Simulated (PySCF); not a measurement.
A series of related molecules.

All values: PBE0/pcSseg-1 (PySCF) at GFN2-xTB geometries, gas phase, one conformer each.

(1) Rank by the highest IAO charge on any atom, highest value first.
A. `CC[C@@H](C#N)[Si@@H](N)NC`
B. `CC[C@@H](F)[Si@@H](N)NC`
C. `C(C([Si@@H](N)NC)CC)C`

(2) Rank by dipole moment, lowest first.
A. `[CH3:1][CH2:2][C@@H:3]([CH2:4][NH2:5])[Si@H:6]([NH2:7])[NH:8][CH3:9]` with C1–C2–C3–C4 -70°, C2–C3–C4–N5 -172°, C3–C4–N5–H 180° and 62°, C2–C3–Si6–N7 166°, C3–Si6–N7–H 54° and -77°
B. `[CH3:1][CH2:2][CH2:3][Si@@H:4]([NH2:5])[NH:6][CH3:7]` with C1–C2–C3–Si4 65°, C2–C3–Si4–N5 38°, C3–Si4–N5–H 78° and -58°, C3–Si4–N6–C7 180°
C. `[CH3:1][CH2:2][C@@H:3]([C:4]#[N:5])[Si@@H:6]([NH2:7])[NH:8][CH3:9]` with C1–C2–C3–C4 62°, C2–C3–Si6–N7 -67°, C3–Si6–N7–H -45° and 175°, C3–Si6–N8–C9 173°
D. `[CH2:1]=[N:2][C@@H:3]([CH2:4][CH3:5])[Si@@H:6]([NH2:7])[NH:8][CH3:9]` with C1–N2–C3–C4 137°, N2–C3–C4–C5 176°, N2–C3–Si6–N7 160°, C3–Si6–N7–H 180° and 40°, C3–Si6–N8–C9 180°
E. `[CH3:1][CH2:2][C@@H:3]([CH3:4])[Si@H:5]([NH2:6])[NH:7][CH3:8]` with C1–C2–C3–C4 177°, C2–C3–Si5–N6 -52°, C3–Si5–N6–H 54° and -173°, C3–Si5–N7–C8 -64°
F. `[CH:1]#[C:2][C@@H:3]([CH2:4][CH3:5])[Si@@H:6]([NH2:7])[NH:8][CH3:9]` with C2–C3–C4–C5 65°, C2–C3–Si6–N7 70°, C3–Si6–N7–H -46° and 177°, C3–Si6–N8–C9 -177°

Results:

(1) A (+1.154 e), B (+1.135 e), C (+1.109 e).

(2) E (0.38 D), B (0.89 D), D (1.12 D), F (1.50 D), A (2.28 D), C (4.42 D).

All values together:

```tsv
SMILES	change	formula	μ (D)	HOMO (eV)	LUMO (eV)	lowest IAO charge (e)	highest IAO charge (e)	lowest Hirshfeld charge (e)	highest Hirshfeld charge (e)
CCC[Si@@H](N)NC	parent	C4H14N2Si	0.89	-6.55	1.07	-0.853 (N)	+1.129 (Si)	-0.318 (N)	+0.407 (Si)
C#C[C@@H](CC)[Si@@H](N)NC	H on C replaced by ethynyl	C6H14N2Si	1.50	-6.74	1.02	-0.861 (N)	+1.142 (Si)	-0.329 (N)	+0.410 (Si)
CC[C@@H](C(F)F)[Si@@H](N)NC	H on C replaced by CHF2	C5H14F2N2Si	2.03	-6.56	1.01	-0.845 (N)	+1.120 (Si)	-0.313 (N)	+0.395 (Si)
CC[C@@H](CN)[Si@H](N)NC	H on C replaced by CH2NH2	C5H17N3Si	2.28	-6.35	1.25	-0.853 (N)	+1.123 (Si)	-0.329 (N)	+0.396 (Si)
CC[C@@H](O[SiH3])[Si@@H](N)NC	H on C replaced by OSiH3	C4H16N2OSi2	0.59	-6.37	0.47	-0.845 (N)	+1.115 (Si)	-0.326 (N)	+0.395 (Si)
C=N[C@@H](CC)[Si@@H](N)NC	H on C replaced by N=CH2	C5H15N3Si	1.12	-6.58	-0.14	-0.845 (N)	+1.127 (Si)	-0.320 (N)	+0.400 (Si)
CC[C@@H](OC)[Si@H](N)NC	H on C replaced by OCH3	C5H16N2OSi	0.77	-6.34	0.99	-0.845 (N)	+1.123 (Si)	-0.321 (N)	+0.398 (Si)
CC[C@@H](C#N)[Si@@H](N)NC	H on C replaced by CN	C5H13N3Si	4.42	-7.05	0.60	-0.864 (N)	+1.154 (Si)	-0.321 (N)	+0.417 (Si)
CC[C@@H](F)[Si@@H](N)NC	H on C replaced by F	C4H13FN2Si	2.26	-6.82	0.99	-0.844 (N)	+1.135 (Si)	-0.319 (N)	+0.404 (Si)
CCC(CC)[Si@@H](N)NC	H on C replaced by C2H5	C6H18N2Si	1.18	-6.55	1.11	-0.857 (N)	+1.109 (Si)	-0.324 (N)	+0.400 (Si)
CC[C@@H](CO)[Si@@H](N)NC	H on C replaced by CH2OH	C5H16N2OSi	1.52	-6.56	1.00	-0.855 (N)	+1.133 (Si)	-0.321 (N)	+0.397 (Si)
CC[C@@H](C)[Si@H](N)NC	H on C replaced by CH3	C5H16N2Si	0.38	-6.36	0.99	-0.844 (N)	+1.121 (Si)	-0.315 (N)	+0.403 (Si)
```

Conformers: `[CH3:1][CH2:2][CH2:3][Si@@H:4]([NH2:5])[NH:6][CH3:7]` with C1–C2–C3–Si4 65°, C2–C3–Si4–N5 38°, C3–Si4–N5–H 78° and -58°, C3–Si4–N6–C7 180°; `[CH:1]#[C:2][C@@H:3]([CH2:4][CH3:5])[Si@@H:6]([NH2:7])[NH:8][CH3:9]` with C2–C3–C4–C5 65°, C2–C3–Si6–N7 70°, C3–Si6–N7–H -46° and 177°, C3–Si6–N8–C9 -177°; `[CH3:1][CH2:2][C@@H:3]([CH:4]([F:5])[F:6])[Si@@H:7]([NH2:8])[NH:9][CH3:10]` with C1–C2–C3–C4 74°, C2–C3–C4–F5 -170°, C2–C3–Si7–N8 53°, C3–Si7–N8–H 48° and -175°, C3–Si7–N9–C10 -173°; `[CH3:1][CH2:2][C@@H:3]([CH2:4][NH2:5])[Si@H:6]([NH2:7])[NH:8][CH3:9]` with C1–C2–C3–C4 -70°, C2–C3–C4–N5 -172°, C3–C4–N5–H 180° and 62°, C2–C3–Si6–N7 166°, C3–Si6–N7–H 54° and -77°; `[CH3:1][CH2:2][C@@H:3]([O:4][SiH3:5])[Si@@H:6]([NH2:7])[NH:8][CH3:9]` with C1–C2–C3–O4 -59°, C2–C3–O4–Si5 -71°, C2–C3–Si6–N7 135°, C3–Si6–N7–H 43° and 180°, C3–Si6–N8–C9 178°; `[CH2:1]=[N:2][C@@H:3]([CH2:4][CH3:5])[Si@@H:6]([NH2:7])[NH:8][CH3:9]` with C1–N2–C3–C4 137°, N2–C3–C4–C5 176°, N2–C3–Si6–N7 160°, C3–Si6–N7–H 180° and 40°, C3–Si6–N8–C9 180°; `[CH3:1][CH2:2][C@@H:3]([O:4][CH3:5])[Si@H:6]([NH2:7])[NH:8][CH3:9]` with C1–C2–C3–O4 -58°, C2–C3–O4–C5 -71°, C2–C3–Si6–N7 42°, C3–Si6–N7–H -49° and 173°, C3–Si6–N8–C9 -178°; `[CH3:1][CH2:2][C@@H:3]([C:4]#[N:5])[Si@@H:6]([NH2:7])[NH:8][CH3:9]` with C1–C2–C3–C4 62°, C2–C3–Si6–N7 -67°, C3–Si6–N7–H -45° and 175°, C3–Si6–N8–C9 173°; `[CH3:1][CH2:2][C@@H:3]([F:4])[Si@@H:5]([NH2:6])[NH:7][CH3:8]` with C1–C2–C3–F4 66°, C2–C3–Si5–N6 -58°, C3–Si5–N6–H 71° and -63°, C3–Si5–N7–C8 57°; `[CH3:1][CH2:2][CH:3]([CH2:4][CH3:5])[Si@@H:6]([NH2:7])[NH:8][CH3:9]` with C1–C2–C3–C4 -165°, C2–C3–C4–C5 -64°, C2–C3–Si6–N7 162°, C3–Si6–N7–H 166° and -56°, C3–Si6–N8–C9 -177°; `[CH3:1][CH2:2][C@@H:3]([CH2:4][OH:5])[Si@@H:6]([NH2:7])[NH:8][CH3:9]` with C1–C2–C3–C4 73°, C2–C3–C4–O5 76°, C3–C4–O5–H -54°, C2–C3–Si6–N7 -50°, C3–Si6–N7–H 153° and -73°; `[CH3:1][CH2:2][C@@H:3]([CH3:4])[Si@H:5]([NH2:6])[NH:7][CH3:8]` with C1–C2–C3–C4 177°, C2–C3–Si5–N6 -52°, C3–Si5–N6–H 54° and -173°, C3–Si5–N7–C8 -64°.

Problem. Give the shifts from the parent, `CCC[Si@@H](N)NC`.

Solution. 
```csv
SMILES,change in μ (D),change in HOMO (eV),change in LUMO (eV)
C#C[C@@H](CC)[Si@@H](N)NC,+0.61,-0.19,-0.05
CC[C@@H](C(F)F)[Si@@H](N)NC,+1.14,-0.01,-0.06
CC[C@@H](CN)[Si@H](N)NC,+1.39,+0.20,+0.18
CC[C@@H](O[SiH3])[Si@@H](N)NC,-0.30,+0.18,-0.60
C=N[C@@H](CC)[Si@@H](N)NC,+0.23,-0.03,-1.21
CC[C@@H](OC)[Si@H](N)NC,-0.12,+0.21,-0.08
CC[C@@H](C#N)[Si@@H](N)NC,+3.53,-0.50,-0.47
CC[C@@H](F)[Si@@H](N)NC,+1.37,-0.27,-0.08
CCC(CC)[Si@@H](N)NC,+0.29,0.00,+0.04
CC[C@@H](CO)[Si@@H](N)NC,+0.63,-0.01,-0.07
CC[C@@H](C)[Si@H](N)NC,-0.51,+0.19,-0.08
```

Run times: 12 timed runs behind this (PBE0/pcSseg-1 NMR shielding; inputs of 21 to 27 atoms) needed 73 s to 2.4 min of wall time each (median 1.8 min), on one thread of Arm Neoverse N1. The hosts were shared with other jobs, which can slow a run.
